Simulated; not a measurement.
Results of a calculation; reference values are marked as such.
Problem. Sg, 106 electrons, occupied as [Rn] 5f14 6d5 7s1 (not the ground configuration). Level of theory: scalar-relativistic Kohn-Sham, exchange-only B88, spin-polarised, spherical densities, finite nucleus; open shells are filled with parallel spins first (spin-orbit coupling, left out, can overturn this in heavy ions); Fermi nuclear charge, rms radius 5.97 fm (estimated from 0.836 A^(1/3) + 0.57 fm) (a radial shooting solver on a logarithmic mesh with Libxc functionals). Some entries of the table are withheld. Estimate them.

orbital,occ.,eigenvalue (hartree),<r^2> (bohr^2),<r> (bohr)
1s up,1,-6089.736,0.0001702,0.01087
1s down,1,-6089.736,0.0001702,0.01087
2s up,1,-1207.026,0.002492,0.04558
2s down,1,-1207.023,0.002492,0.04558
2p up,3,-940.8754,0.002455,0.04465
2p down,3,-940.8725,0.002455,0.04465
3s up,1,-318.1043,0.01609,0.1184
3s down,1,-318.1035,0.01609,0.1184
3p up,3,-246.4367,0.01853,0.1262
3p down,3,-246.4359,0.01853,0.1262
3d up,5,-197.6243,0.01569,0.1159
3d down,5,-197.6225,0.01569,0.1159
4s up,1,-87.66470,0.07228,0.2530
4s down,1,-87.66226,0.07228,0.2530
4p up,3,-64.41067,0.08873,0.2796
4p down,3,-64.40840,0.08873,0.2796
4d up,5,-45.81119,0.09569,0.2887
4d down,5,-45.80847,0.09569,0.2886
4f up,7,-27.75038,0.08819,0.2762
4f down,7,-27.74794,0.08819,0.2762
5s up,1,-21.17621,0.2860,0.5058
5s down,1,-21.17051,0.2860,0.5058
5p up,3,-13.57289,0.3766,0.5793
5p down,3,-13.56809,0.3766,0.5793
5d up,5,-7.00224,0.4966,0.6617
5d down,5,-6.99724,0.4960,0.6614
6s up,1,-3.24732,1.315,1.085
6s down,1,-3.21124,1.294,1.077
6p up,3,-1.42683,2.166,1.387
6p down,3,-1.34702,2.082,1.361
5f up,7,-1.00014,(1),0.8688
5f down,7,-0.98145,(2),0.8585
7s up,1,-0.25591,10.25,3.006
6d up,5,-0.12616,7.247,2.447

Solution. 
(1) 5f up <r^2> (bohr^2): 0.8997
(2) 5f down <r^2> (bohr^2): 0.8732

Run time: the calculation behind this needed 0.38 s on one thread of Arm Neoverse V1. The host was shared with other jobs.
